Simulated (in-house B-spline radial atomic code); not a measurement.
Ionisation energies with and without relativity, with size and susceptibility from the Dirac run. Dirac energy differences include first-order Breit, QED and recoil terms. NIST's values go from ground level to ground level; the uncertainty of those that are theory runs from under 0.1 % in few-electron ions to several per cent in heavy many-electron ones. Computed with a radial B-spline atomic code at the basis-set limit: non-relativistic Hartree-Fock and Dirac-Hartree-Fock, averages of the configuration (point nuclei without relativity, finite nuclei with it).

For ions that NIST doesn't list, the configuration is carried over from the isoelectronic series.

```
 ion           configuration  configuration after  ionisation non-relativistic (eV)  ionisation Dirac Breit and QED (eV)  tabulated value (eV)    tabulated kind  radius at density 0.001 (bohr)  diamagnetic susceptibility (10⁻⁶ cm³/mol)
 S2+            [Ne] 3s2 3p2         [Ne] 3s2 3p1                             33.31                                33.30                 34.86    semi-empirical                           3.402                                    -11.981
Ni2+                [Ar] 3d8             [Ar] 3d7                                 ?                                    ?                     ?          measured                               ?                                          ?
Pd2+                [Kr] 4d8             [Kr] 4d7                             33.01                                32.50                 32.93    semi-empirical                           3.313                                    -23.807
Sn2+           [Kr] 4d10 5s2        [Kr] 4d10 5s1                             27.44                                28.52                30.506          measured                           3.751                                     -27.59
 I2+       [Kr] 4d10 5s2 5p3    [Kr] 4d10 5s2 5p2                             28.38                                28.53                 29.57          measured                           3.938                                    -33.456
Hf2+           [Xe] 4f14 5d2        [Xe] 4f14 5d1                             21.52                                20.70                 22.55  tabulated theory                           3.711                                    -31.715
Os2+           [Xe] 4f14 5d6        [Xe] 4f14 5d5                             28.25                                27.20                    25  tabulated theory                           3.631                                    -33.394
Tl2+      [Xe] 4f14 5d10 6s1       [Xe] 4f14 5d10                                 ?                                    ?                     ?          measured                               ?                                          ?
Pa2+            [Rn] 5f2 6d1             [Rn] 5f2                             18.06                                16.92                  18.6    semi-empirical                           4.122                                     -49.77
Cf2+               [Rn] 5f10             [Rn] 5f9                                 ?                                    ?                     ?    semi-empirical                               ?                                          ?
Db2+       [Rn] 5f14 6d2 7s1        [Rn] 5f14 6d2                             18.62                                22.94                  23.1  tabulated theory                           4.152                                    -47.849
Mc2+  [Rn] 5f14 6d10 7s2 7p1   [Rn] 5f14 6d10 7s2                             20.81                                22.38                     -                 -                           4.016                                    -52.682
```

(1) Fill in the row of Ni2+.

(2) Fill in the row of Tl2+.

(3) Fill in the row of Cf2+.

Answers

(1) ionisation non-relativistic (eV): 34.78; ionisation Dirac Breit and QED (eV): 34.50; tabulated value (eV): 35.187; radius at density 0.001 (bohr): 2.875; diamagnetic susceptibility (10⁻⁶ cm³/mol): -12.151.

(2) ionisation non-relativistic (eV): 24.51; ionisation Dirac Breit and QED (eV): 28.11; tabulated value (eV): 29.852; radius at density 0.001 (bohr): 3.627; diamagnetic susceptibility (10⁻⁶ cm³/mol): -34.868.

(3) ionisation non-relativistic (eV): 29.79; ionisation Dirac Breit and QED (eV): 21.80; tabulated value (eV): 22.4; radius at density 0.001 (bohr): 3.554; diamagnetic susceptibility (10⁻⁶ cm³/mol): -42.427.

Timing: 48 timed runs behind this took 0.03 to 3.3 s of wall time each (median 0.48 s), on one thread (processor not recorded).
